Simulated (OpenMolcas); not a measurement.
## Cu3+: ligand-field states by method

Cu3+ with 6 ligands (cyanide (C-bound)) in trigonal antiprismatic coordination (D3d) at 1.83 Å, a polar angle of 52.6° against the regular 54.74°. A charge of +0.5 e stands 2.4 Å behind each ligand. Ligand basis ANO-RCC-VDZP.
```
Cu    0.0000    0.0000    0.0000
C     0.0000    1.4527    1.1129
N     0.0000    2.3736    1.8183
C    -1.2581   -0.7264    1.1129
N    -2.0556   -1.1868    1.8183
C     1.2581   -0.7264    1.1129
N     2.0556   -1.1868    1.8183
C     0.0000   -1.4527   -1.1129
N     0.0000   -2.3736   -1.8183
C     1.2581    0.7264   -1.1129
N     2.0556    1.1868   -1.8183
C    -1.2581    0.7264   -1.1129
N    -2.0556    1.1868   -1.8183
```

```yaml
Program: OpenMolcas 26.06
Basis: ANO-RCC-VDZP [5s4p2d1f]
Scalar_Hamiltonian: DKH2, point nucleus
Active_space: 8 electrons in 5 orbitals (3d)
State_averaging: 2S+1 = 3 even, 10 roots; 2S+1 = 1 even, 15 roots
Spin-orbit_coupling: state interaction with AMFI integrals over the reference wave functions
```

I. CASSCF
II. SS-CASPT2, IPEA 0.25 Eh, imaginary shift 0.1 Eh (closed shells correlated: 3s 3p and the ligand valence shells)

Spin-free states (labels of D3, the rotations of D3d) in cm-1, each column counted from its own energy of the first state listed:

```csv
State,Degeneracy,I,II
3A2,1,0,0
1E,2,12951,3920
1A1,1,24078,11980
3A1,1,28880,47680
3E,2,28894,44480
3A2,1,38643,56650
3E,2,39795,54860
1E,2,42773,45420
1A1,1,43065,53700
1E,2,47379,51510
1A2,1,47402,56860
3E,2,69411,103900
3A2,1,70957,105160
1A1,1,85925,112880
1E,2,86007,114730
1E,2,86602,116480
1A1,1,112416,146560
```

From I to II, I's first state of the same spin (3A1) moves from 28880 to 47680 cm-1, by about +19000 cm-1. In II another state of that kind comes below it.

From I to II, I's first state of another spin (1E) moves from 12951 to 3920 cm-1, by about -9000 cm-1.

χT at 300 K: I 1.08, II 1.05 cm3 K/mol.

Roots that are degenerate in the reference are averaged as groups; the widest CASPT2 spread within a group is 1900 cm-1 (the 2-fold group of multiplicity 3 near 54900 cm-1 above the lowest state of its run, II). Shifts and gaps below about the spread of the groups concerned are not significant. Over all roots computed the reference weight is 0.45 to 0.55 in II; the roots of lowest weight are the least certain, and an intruder state may touch them. The least metal-like active orbital is 66 % on the metal (Löwdin) and no ligand orbital is active, so the numbers are rough. Ligand-to-metal charge-transfer states are missing. With cyanide B can be far above the real value. With no ligand orbital active B as a rule stays too high, so bands that hang on it stand too high and its fall with covalency is understated. No π* orbital is active, which lowers the field, and the bond length is a model value, so 10Dq can be off either way by tens of per cent, and charge-transfer states below the high d-d states are missing. Without dynamic correlation the repulsion within the d shell is too large (B by tens of per cent), so at a given field states of lower spin stand too high (holds for I). A single d shell leaves out the double-shell effect, which counts most for late 3d ions, where the CASPT2 field can be off either way by tens of per cent (holds for II). With one d shell and no ligand orbital active, 10Dq can be off by a tenth or more (holds for II). The distance lies 5 % under the 1.92 Å that this model takes as the normal distance (a Shannon-type radius plus a fixed donor radius); by an R⁻⁵ law this alone changes a d-shell field by about +27 %. No measured value stands beside these numbers; the geometry is a model, was not optimised and need not be the one that this ion takes.

Timing: of two timed runs behind this (inputs of 13 atoms), the shorter took 49 s of wall time and the longer 11 min, on one thread of Arm Neoverse V1. Launch command: `OMP_NUM_THREADS=1 MOLCAS_MEM=2457 MOLCAS_PROJECT=a pymolcas a.inp > a.log`. The hosts were shared with other jobs, which can slow a run.
